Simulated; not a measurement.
Question: Calculated with a radial shooting solver on a logarithmic mesh with Libxc functionals: scalar-relativistic Kohn-Sham, exchange-only LDA, spin-polarised, spherical densities, finite nucleus; open shells are filled with parallel spins first (spin-orbit coupling, left out, can overturn this in heavy ions); Fermi nuclear charge, rms radius of each element as measured or else 0.836 A^(1/3) + 0.57 fm. Response by self-consistent Sternheimer equations with the Hartree and adiabatic exchange-only LDA kernel, the relativistic mass of each level held fixed and spin-orbit coupling left out. For heavy and open-shell atoms this level of theory can miss by tens of per cent. Rank Sg, Sg2+, Sg5+, Sg+, Sg3+, Sg6+, Sg4+ (NIST ground configurations) by static dipole polarisability, largest first.

Answer: Sg 67.46, Sg+ 36.70, Sg2+ 22.25, Sg3+ 11.34, Sg4+ 6.997, Sg5+ 4.506, Sg6+ 3.003 bohr^3.

Run times: 7 timed runs behind this took 3.7 to 11 s of wall time each (median 4.5 s), on one thread (processor not recorded).
